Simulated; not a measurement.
Isoelectronic series with 32 electrons, all held in the configuration [Ar] 3d10 4s2 4p2, which need not be the ground one along the series. All-electron calculation, scalar-relativistic Kohn-Sham, BLYP, spin-polarised, spherical densities, point nucleus; open shells are filled with parallel spins first (spin-orbit coupling, left out, can overturn this in heavy ions). Program: a radial shooting solver on a logarithmic mesh with Libxc functionals. Total energies (hartree) and mean radii <r> (bohr) (* marks an orbital that is empty in some or all of the ions):

ion    E (hartree)  4d up*  4p down*   4p up  4s down
No70+  -32050.6720  0.2562    0.2598  0.2597   0.2448
Rf72+  -33626.4312  0.2496    0.2529  0.2529   0.2373
Sg74+  -35262.2403  0.2434    0.2464  0.2464   0.2301
Hs76+  -36961.8652  0.2374    0.2402  0.2401   0.2231
Ds78+  -38729.6898  0.2317    0.2342  0.2342   0.2163
Cn80+  -40570.8757  0.2263    0.2285  0.2284   0.2097
Fl82+  -42491.5805  0.2211    0.2230  0.2229   0.2032
Lv84+  -44499.2628  0.2161    0.2177  0.2176   0.1969

Time and hardware: 8 timed runs behind this needed 0.23 to 0.24 s of wall time each (median 0.23 s), on one thread (processor not recorded).
